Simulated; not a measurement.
## Molecular dynamics of Cl$_{3}$H$_{4}$NSTi

input.yaml

```yaml
crystal:
  periodic: [false, false, false]
  atoms:
    - { symbol: Ti, position_ang: [0.081043, -0.138111, 0.106472] }
    - { symbol: "N", position_ang: [0.144062, -0.231561, 2.137474] }
    - { symbol: H, position_ang: [-0.771325, -0.221589, 2.614076] }
    - { symbol: H, position_ang: [0.735694, 0.490008, 2.579929] }
    - { symbol: Cl, position_ang: [1.923096, 0.555314, -0.885492] }
    - { symbol: Cl, position_ang: [-1.199444, 1.693734, 0.05641] }
    - { symbol: Cl, position_ang: [-1.227561, -1.58812, -0.939115] }
    - { symbol: S, position_ang: [1.636662, -2.419598, 1.006128] }
    - { symbol: H, position_ang: [0.568149, -3.265704, 0.967894] }
    - { symbol: H, position_ang: [0.885226, -1.431075, 1.982525] }
basis:
  gaussian: { orbitals: def2-SVP }
hamiltonian:
  xc: blyp
md:
  timestep: 0.5
  n_steps: 200
  ensemble: nve
  temperature: 300.0
  initial_velocities: maxwell_boltzmann
  seed: 10664
```

Command:

```bash
$ dft run input.yaml --threads 4 --pin off --max-ram 5120MiB --backend cpu --events-out ev --progress --plain --runs-dir out
```

It starts at the highest image of a converged band. Of that band: Beside the main top the profile has a ripple of under 15 meV (maxima at images 4, 9), which may be a very shallow well or noise. A vibrational analysis at the climbing image gives one clearly imaginary mode, 976i cm⁻¹: a first-order saddle point.

Output, in part (one step line in 3, the closing report, with atoms numbered from 0):

```
md step     0: t =     0.00 fs  T =   300.0 K  F+E_penalty+E_count = -73060.50787685 eV  E_kin = 0.310224 eV  conserved = -73060.19765285 eV  (60 SCF iters)
md step     3: t =     1.50 fs  T =   280.7 K  F+E_penalty+E_count = -73060.48763897 eV  E_kin = 0.290223 eV  conserved = -73060.19741622 eV  (36 SCF iters)
md step     6: t =     3.00 fs  T =   247.7 K  F+E_penalty+E_count = -73060.45339629 eV  E_kin = 0.256120 eV  conserved = -73060.19727644 eV  (36 SCF iters)
md step     9: t =     4.50 fs  T =   217.7 K  F+E_penalty+E_count = -73060.42257297 eV  E_kin = 0.225163 eV  conserved = -73060.19741026 eV  (36 SCF iters)
md step    12: t =     6.00 fs  T =   181.2 K  F+E_penalty+E_count = -73060.38459034 eV  E_kin = 0.187392 eV  conserved = -73060.19719804 eV  (36 SCF iters)
md step    15: t =     7.50 fs  T =   160.6 K  F+E_penalty+E_count = -73060.36310247 eV  E_kin = 0.166038 eV  conserved = -73060.19706407 eV  (36 SCF iters)
md step    18: t =     9.00 fs  T =   170.5 K  F+E_penalty+E_count = -73060.37358904 eV  E_kin = 0.176296 eV  conserved = -73060.19729302 eV  (36 SCF iters)
md step    21: t =    10.50 fs  T =   186.1 K  F+E_penalty+E_count = -73060.38984121 eV  E_kin = 0.192461 eV  conserved = -73060.19738025 eV  (36 SCF iters)
md step    24: t =    12.00 fs  T =   198.5 K  F+E_penalty+E_count = -73060.40243973 eV  E_kin = 0.205273 eV  conserved = -73060.19716631 eV  (35 SCF iters)
md step    27: t =    13.50 fs  T =   227.9 K  F+E_penalty+E_count = -73060.43287827 eV  E_kin = 0.235625 eV  conserved = -73060.19725309 eV  (36 SCF iters)
md step    30: t =    15.00 fs  T =   270.6 K  F+E_penalty+E_count = -73060.47699004 eV  E_kin = 0.279871 eV  conserved = -73060.19711859 eV  (36 SCF iters)
md step    33: t =    16.50 fs  T =   344.3 K  F+E_penalty+E_count = -73060.55301921 eV  E_kin = 0.355984 eV  conserved = -73060.19703555 eV  (36 SCF iters)
md step    36: t =    18.00 fs  T =   447.7 K  F+E_penalty+E_count = -73060.66184223 eV  E_kin = 0.462966 eV  conserved = -73060.19887581 eV  (37 SCF iters)
md step    39: t =    19.50 fs  T =   404.5 K  F+E_penalty+E_count = -73060.61756326 eV  E_kin = 0.418234 eV  conserved = -73060.19932905 eV  (36 SCF iters)
md step    42: t =    21.00 fs  T =   311.5 K  F+E_penalty+E_count = -73060.51739153 eV  E_kin = 0.322083 eV  conserved = -73060.19530895 eV  (34 SCF iters)
md step    45: t =    22.50 fs  T =   468.8 K  F+E_penalty+E_count = -73060.68532040 eV  E_kin = 0.484827 eV  conserved = -73060.20049344 eV  (35 SCF iters)
md step    48: t =    24.00 fs  T =   430.1 K  F+E_penalty+E_count = -73060.64338595 eV  E_kin = 0.444758 eV  conserved = -73060.19862748 eV  (35 SCF iters)
md step    51: t =    25.50 fs  T =   292.4 K  F+E_penalty+E_count = -73060.49903228 eV  E_kin = 0.302384 eV  conserved = -73060.19664825 eV  (37 SCF iters)
md step    54: t =    27.00 fs  T =   306.5 K  F+E_penalty+E_count = -73060.51347248 eV  E_kin = 0.316983 eV  conserved = -73060.19648952 eV  (36 SCF iters)
md step    57: t =    28.50 fs  T =   481.9 K  F+E_penalty+E_count = -73060.69760732 eV  E_kin = 0.498340 eV  conserved = -73060.19926713 eV  (36 SCF iters)
md step    60: t =    30.00 fs  T =   487.7 K  F+E_penalty+E_count = -73060.70566001 eV  E_kin = 0.504319 eV  conserved = -73060.20134089 eV  (36 SCF iters)
md step    63: t =    31.50 fs  T =   306.9 K  F+E_penalty+E_count = -73060.51156535 eV  E_kin = 0.317366 eV  conserved = -73060.19419962 eV  (36 SCF iters)
md step    66: t =    33.00 fs  T =   503.5 K  F+E_penalty+E_count = -73060.72194857 eV  E_kin = 0.520676 eV  conserved = -73060.20127288 eV  (88 SCF iters)
md step    69: t =    34.50 fs  T =   504.5 K  F+E_penalty+E_count = -73060.72066819 eV  E_kin = 0.521716 eV  conserved = -73060.19895186 eV  (35 SCF iters)
md step    72: t =    36.00 fs  T =   374.0 K  F+E_penalty+E_count = -73060.58343067 eV  E_kin = 0.386788 eV  conserved = -73060.19664254 eV  (37 SCF iters)
md step    75: t =    37.50 fs  T =   404.3 K  F+E_penalty+E_count = -73060.61447419 eV  E_kin = 0.418029 eV  conserved = -73060.19644501 eV  (36 SCF iters)
md step    78: t =    39.00 fs  T =   604.7 K  F+E_penalty+E_count = -73060.82495668 eV  E_kin = 0.625345 eV  conserved = -73060.19961168 eV  (35 SCF iters)
md step    81: t =    40.50 fs  T =   614.2 K  F+E_penalty+E_count = -73060.83603134 eV  E_kin = 0.635140 eV  conserved = -73060.20089151 eV  (36 SCF iters)
md step    84: t =    42.00 fs  T =   490.7 K  F+E_penalty+E_count = -73060.70214362 eV  E_kin = 0.507419 eV  conserved = -73060.19472497 eV  (36 SCF iters)
md step    87: t =    43.50 fs  T =   714.5 K  F+E_penalty+E_count = -73060.93999684 eV  E_kin = 0.738807 eV  conserved = -73060.20118970 eV  (35 SCF iters)
md step    90: t =    45.00 fs  T =   721.7 K  F+E_penalty+E_count = -73060.94523296 eV  E_kin = 0.746318 eV  conserved = -73060.19891518 eV  (35 SCF iters)
md step    93: t =    46.50 fs  T =   608.5 K  F+E_penalty+E_count = -73060.82601436 eV  E_kin = 0.629233 eV  conserved = -73060.19678114 eV  (36 SCF iters)
md step    96: t =    48.00 fs  T =   643.9 K  F+E_penalty+E_count = -73060.86253748 eV  E_kin = 0.665809 eV  conserved = -73060.19672818 eV  (37 SCF iters)
md step    99: t =    49.50 fs  T =   815.7 K  F+E_penalty+E_count = -73061.04363433 eV  E_kin = 0.843464 eV  conserved = -73060.20017018 eV  (35 SCF iters)
md step   102: t =    51.00 fs  T =   754.5 K  F+E_penalty+E_count = -73060.98034980 eV  E_kin = 0.780258 eV  conserved = -73060.20009220 eV  (36 SCF iters)
md step   105: t =    52.50 fs  T =   609.3 K  F+E_penalty+E_count = -73060.82539227 eV  E_kin = 0.630024 eV  conserved = -73060.19536814 eV  (35 SCF iters)
md step   108: t =    54.00 fs  T =   773.6 K  F+E_penalty+E_count = -73061.00047371 eV  E_kin = 0.799914 eV  conserved = -73060.20056019 eV  (35 SCF iters)
md step   111: t =    55.50 fs  T =   761.5 K  F+E_penalty+E_count = -73060.98630735 eV  E_kin = 0.787419 eV  conserved = -73060.19888795 eV  (36 SCF iters)
md step   114: t =    57.00 fs  T =   647.3 K  F+E_penalty+E_count = -73060.86601291 eV  E_kin = 0.669350 eV  conserved = -73060.19666279 eV  (37 SCF iters)
md step   117: t =    58.50 fs  T =   696.3 K  F+E_penalty+E_count = -73060.91665339 eV  E_kin = 0.720009 eV  conserved = -73060.19664425 eV  (36 SCF iters)
md step   120: t =    60.00 fs  T =   889.3 K  F+E_penalty+E_count = -73061.12001097 eV  E_kin = 0.919627 eV  conserved = -73060.20038420 eV  (33 SCF iters)
md step   123: t =    61.50 fs  T =   831.4 K  F+E_penalty+E_count = -73061.05957758 eV  E_kin = 0.859695 eV  conserved = -73060.19988209 eV  (34 SCF iters)
md step   126: t =    63.00 fs  T =   708.2 K  F+E_penalty+E_count = -73060.92768100 eV  E_kin = 0.732359 eV  conserved = -73060.19532176 eV  (35 SCF iters)
md step   129: t =    64.50 fs  T =   893.4 K  F+E_penalty+E_count = -73061.12486261 eV  E_kin = 0.923805 eV  conserved = -73060.20105728 eV  (35 SCF iters)
md step   132: t =    66.00 fs  T =   845.0 K  F+E_penalty+E_count = -73061.07275614 eV  E_kin = 0.873782 eV  conserved = -73060.19897440 eV  (35 SCF iters)
md step   135: t =    67.50 fs  T =   693.1 K  F+E_penalty+E_count = -73060.91298280 eV  E_kin = 0.716669 eV  conserved = -73060.19631358 eV  (35 SCF iters)
md step   138: t =    69.00 fs  T =   754.6 K  F+E_penalty+E_count = -73060.97737103 eV  E_kin = 0.780297 eV  conserved = -73060.19707364 eV  (35 SCF iters)
md step   141: t =    70.50 fs  T =   920.3 K  F+E_penalty+E_count = -73061.15298648 eV  E_kin = 0.951673 eV  conserved = -73060.20131311 eV  (35 SCF iters)
md step   144: t =    72.00 fs  T =   780.3 K  F+E_penalty+E_count = -73061.00492421 eV  E_kin = 0.806944 eV  conserved = -73060.19798058 eV  (34 SCF iters)
md step   147: t =    73.50 fs  T =   693.7 K  F+E_penalty+E_count = -73060.91437997 eV  E_kin = 0.717357 eV  conserved = -73060.19702339 eV  (33 SCF iters)
md step   150: t =    75.00 fs  T =   771.2 K  F+E_penalty+E_count = -73060.99828470 eV  E_kin = 0.797468 eV  conserved = -73060.20081640 eV  (34 SCF iters)
md step   153: t =    76.50 fs  T =   604.3 K  F+E_penalty+E_count = -73060.82316510 eV  E_kin = 0.624857 eV  conserved = -73060.19830770 eV  (34 SCF iters)
md step   156: t =    78.00 fs  T =   423.9 K  F+E_penalty+E_count = -73060.63448072 eV  E_kin = 0.438307 eV  conserved = -73060.19617383 eV  (35 SCF iters)
md step   159: t =    79.50 fs  T =   481.5 K  F+E_penalty+E_count = -73060.69573743 eV  E_kin = 0.497933 eV  conserved = -73060.19780489 eV  (35 SCF iters)
md step   162: t =    81.00 fs  T =   561.5 K  F+E_penalty+E_count = -73060.78266908 eV  E_kin = 0.580682 eV  conserved = -73060.20198699 eV  (35 SCF iters)
md step   165: t =    82.50 fs  T =   298.2 K  F+E_penalty+E_count = -73060.50510504 eV  E_kin = 0.308341 eV  conserved = -73060.19676420 eV  (34 SCF iters)
md step   168: t =    84.00 fs  T =   225.0 K  F+E_penalty+E_count = -73060.42984527 eV  E_kin = 0.232619 eV  conserved = -73060.19722611 eV  (34 SCF iters)
md step   171: t =    85.50 fs  T =   338.1 K  F+E_penalty+E_count = -73060.55049480 eV  E_kin = 0.349631 eV  conserved = -73060.20086371 eV  (33 SCF iters)
md step   174: t =    87.00 fs  T =   204.5 K  F+E_penalty+E_count = -73060.40912618 eV  E_kin = 0.211453 eV  conserved = -73060.19767344 eV  (35 SCF iters)
md step   177: t =    88.50 fs  T =   119.4 K  F+E_penalty+E_count = -73060.31941285 eV  E_kin = 0.123512 eV  conserved = -73060.19590119 eV  (35 SCF iters)
md step   180: t =    90.00 fs  T =   290.3 K  F+E_penalty+E_count = -73060.49874663 eV  E_kin = 0.300170 eV  conserved = -73060.19857677 eV  (36 SCF iters)
md step   183: t =    91.50 fs  T =   394.8 K  F+E_penalty+E_count = -73060.60993153 eV  E_kin = 0.408238 eV  conserved = -73060.20169402 eV  (34 SCF iters)
md step   186: t =    93.00 fs  T =   218.9 K  F+E_penalty+E_count = -73060.42166106 eV  E_kin = 0.226351 eV  conserved = -73060.19530963 eV  (35 SCF iters)
md step   189: t =    94.50 fs  T =   335.7 K  F+E_penalty+E_count = -73060.54610401 eV  E_kin = 0.347154 eV  conserved = -73060.19895015 eV  (34 SCF iters)
md step   192: t =    96.00 fs  T =   467.6 K  F+E_penalty+E_count = -73060.68378161 eV  E_kin = 0.483487 eV  conserved = -73060.20029491 eV  (34 SCF iters)
md step   195: t =    97.50 fs  T =   388.4 K  F+E_penalty+E_count = -73060.59865588 eV  E_kin = 0.401648 eV  conserved = -73060.19700828 eV  (36 SCF iters)
md step   198: t =    99.00 fs  T =   441.1 K  F+E_penalty+E_count = -73060.65239568 eV  E_kin = 0.456108 eV  conserved = -73060.19628757 eV  (35 SCF iters)
md step   200: t =   100.00 fs  T =   612.0 K  F+E_penalty+E_count = -73060.83112734 eV  E_kin = 0.632811 eV  conserved = -73060.19831594 eV  (35 SCF iters)
Total energy: -73060.83162063 eV, -2684.9360396478 hartree
Atom 0 at     0.202314    -0.391887     0.134932 Å, force    -0.468652     1.019790    -0.727591 eV/Å
Atom 1 at    -0.218131     0.127647     2.333106 Å, force     0.093303     0.635234     0.638244 eV/Å
Atom 2 at    -1.284518     0.282820     2.400866 Å, force     1.707793    -0.517736     0.258393 eV/Å
Atom 3 at     0.161754     1.142917     2.312320 Å, force    -0.461710    -1.770843     0.375026 eV/Å
Atom 4 at     1.993098     0.591924    -0.853078 Å, force    -0.278494    -0.265946    -0.005985 eV/Å
Atom 5 at    -1.012049     1.500137     0.157776 Å, force    -0.806837     1.231763    -0.390811 eV/Å
Atom 6 at    -1.358330    -1.604922    -0.931142 Å, force     0.097983     0.017416    -0.019142 eV/Å
Atom 7 at     1.528662    -2.086863     0.688847 Å, force     1.082914    -1.214897     0.923459 eV/Å
Atom 8 at     0.571098    -2.809165     1.342152 Å, force    -0.055295    -0.157036     0.011864 eV/Å
Atom 9 at     0.225280    -0.456243     3.125142 Å, force    -0.911005     1.022255    -1.063459 eV/Å
Dipole moment:    -0.181553    -0.018703     1.186287 e Å
```

The run went to its last step. The conserved energy stayed within 0.44 meV per atom of its start (net change -0.066 meV per atom), so the integration is sound. The kinetic energy rose, since the run started high on the potential surface and went downhill. A run of 0.1 ps of so small a system gives no equilibrium averages. The orbitals stay closed-shell, which can raise the energy where a bond breaks towards radicals; this wasn't checked here.

Between its relaxed ends the band would form Ti1–S8, N2–H10 and break S8–H10. These pairs go: Ti1–S8 2.90 → 2.22 Å, N2–H10 1.42 → 1.08 Å, S8–H10 1.58 → 3.21 Å. In the last frame they stand as after the step (other bonds may differ from the relaxed reactants and products). It ends as one piece, Cl3H4NSTi. Pairs count as bonded within 1.25 times the sum of covalent radii (0.12 Å more for H–H).

Last frame:

```xyz
10
Properties=species:S:1:pos:R:3
Ti 0.202 -0.392 0.135
N -0.218 0.128 2.333
H -1.284 0.283 2.401
H 0.162 1.143 2.312
Cl 1.993 0.592 -0.853
Cl -1.012 1.500 0.158
Cl -1.358 -1.605 -0.931
S 1.529 -2.087 0.689
H 0.571 -2.809 1.342
H 0.225 -0.456 3.125
```

The run took 8.1 min on 4 threads of Arm Neoverse V1, on a shared host, peak memory 0.24 GiB.
